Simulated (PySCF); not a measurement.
This PySCF input asks for the NMR shieldings of `Cl[Si@H](CC=C)/N=C\C[SiH3]`, C5H12ClNSi2; the geometry comes from GFN2-xTB.

```python
import basis_set_exchange as bse
import numpy as np
from pyscf import gto, dft
from pyscf.prop import nmr

atoms = """
C     4.096418    0.453831   -0.700228
C     3.310821   -0.464161   -0.166440
C     2.203168   -0.183997    0.783973
Si    0.506577   -0.418078   -0.051597
Cl    0.359824   -2.289229   -0.820262
N    -0.621361   -0.414429    1.232140
C    -1.751952    0.092778    1.443111
C    -2.525644    0.958632    0.542918
Si   -3.685520   -0.156429   -0.512161
H     3.994466    1.498287   -0.450990
H     4.876204    0.204798   -1.399794
H     3.432698   -1.504948   -0.437614
H     2.266193   -0.865108    1.634043
H     2.287496    0.832512    1.167213
H     0.381808    0.488294   -1.199477
H    -2.242032   -0.169778    2.383021
H    -3.127345    1.667889    1.107489
H    -1.862802    1.497724   -0.130857
H    -4.587596   -0.868088    0.393822
H    -2.868167   -1.084105   -1.285082
H    -4.452176    0.740549   -1.378996
"""
names = dict.fromkeys(["C", "Si", "Cl", "N", "H"], "pcSseg-1")
basis = {el: gto.basis.parse(bse.get_basis(n, elements=[el], fmt="nwchem")) for el, n in names.items()}
mol = gto.M(atom=atoms, basis=basis, charge=0, verbose=0)
mf = dft.RKS(mol, xc="PBE0")
mf.grids.level = 2
mf.grids.alignment = dft.numint.BLKSIZE   # the property module wants whole blocks of grid points
mf.conv_tol = 1e-9
mf.kernel()

calc = nmr.RKS(mf)   # GIAO
C = mf.mo_coeff
Co = C[:, mf.mo_occ > 0]
resp = mf.gen_response(singlet=True, hermi=2)
def vind(x):   # induced exchange potential for any number of trial vectors
    d = np.einsum("pi,xij,qj->xpq", C, 2 * x.reshape(-1, C.shape[1], Co.shape[1]), Co, optimize=True)
    return np.einsum("xpq,pi,qj->xij", resp(d - d.transpose(0, 2, 1)), C, Co, optimize=True).ravel()
mo1, _ = nmr.rhf.solve_mo1(calc, with_cphf=vind)
sigma = calc.kernel(mo1)
for i, s in enumerate(sigma):   # ppm
    print("%2d %-2s %9.2f" % (i, mol.atom_pure_symbol(i), np.trace(s) / 3))
```

Task: What does it print?

Result: 
```
 0 C      66.05
 1 C      45.37
 2 C     154.60
 3 Si    367.95
 4 Cl    948.58
 5 N    -102.16
 6 C       4.78
 7 C     157.40
 8 Si    422.60
 9 H      26.42
10 H      26.44
11 H      25.41
12 H      29.39
13 H      29.88
14 H      25.95
15 H      23.08
16 H      29.51
17 H      29.57
18 H      27.72
19 H      27.77
20 H      27.73
```

These numbers come from an equivalent density-fitted implementation of the same equations, which agrees with the script to about 0.01 ppm for H and up to a few tenths of a ppm for heavy atoms, so last digits may differ.

Task: Turn these shieldings into chemical shifts. Referencing at the same level of theory: TMS for $^{13}$C (186.93 ppm), $^{29}$Si (349.16 ppm), $^{1}$H (31.72 ppm); $^{35}$Cl (949.78 ppm) vs HCl; NH3 for $^{15}$N (267.73 ppm).

Result: Averaging equivalent atoms: C 6: 182.1; C 1: 141.6; C 0: 120.9; C 2: 32.3; C 7: 29.5; Si 3: -18.8; Si 8: -73.4; Cl 4: 1; N 5: 369.9; H 15: 8.64; H 11: 6.31; H 14: 5.76; H 9: 5.30; H 10: 5.27; H 18/19/20: 3.98; H 12: 2.32; H 16: 2.21; H 17: 2.15; H 13: 1.84 ppm. Experimental scales use liquid or dissolved standards, which lie at an offset from isolated NH3 (liquid NH3: subtract about 20 ppm). Unscaled 15N shifts of sp2 nitrogen come out 20 to 40 ppm too high even then.

Size and cost of the density-fitted run: 234 basis functions, 2.6 min wall time (2.3 min CPU) on 1 thread of an Intel Xeon, shared host; peak memory 1.1 GiB.
